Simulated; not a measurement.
The gradient vanishes at this geometry of H2NC (both hydrogens on nitrogen), reached from a start meant as H2C=N but with the positions of C and N exchanged.

```xyz
4

C      1.2241    -0.2517     0.0261
N     -0.0470     0.0097    -0.0010
H     -0.7614    -0.7207    -0.0224
H     -0.4157     0.9628    -0.0027
```
Charge 0, spin multiplicity 2.

### Question
A frequency calculation with frozen-core CCSD(T)/def2-TZVP, unrestricted follows. What does it show?

### Answer
Minimum. Vibrational wavenumbers (cm⁻¹): 734, 1026, 1434, 1630, 3348, 3414. At this point <S²> of the reference = 0.77.
